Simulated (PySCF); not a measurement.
# Md⁵⁶⁺: fine-structure interval

Md⁵⁶⁺ [Kr] 4d9 [4d3/2^4 4d5/2^5, M_J = 5/2] → Md⁵⁶⁺ [Kr] 4d9 [4d3/2^3 4d5/2^6, M_J = 3/2], as a difference of total energies. Calculation: PySCF 2.14, in an even-tempered Gaussian basis (16 s from 9.2 bohr⁻², ratio 2.8; 14 p from 12 bohr⁻², ratio 2.8; 9 d from 12 bohr⁻², ratio 2.8; 3 f from 51 bohr⁻², ratio 3); the two-component X2C-1e Hamiltonian. Correlated levels: [Ar] 3d10 frozen; the 88 highest virtual spinors dropped. "Screened" scales the spin-orbit matrix elements by Boettger's factors to mimic the two-electron term; Breit and QED terms are absent.

```tsv
method	fine-structure interval (cm⁻¹)
GHF (screened spin-orbit)	748010
GMP2 (screened spin-orbit)	748690
GHF (bare spin-orbit)	831810
```
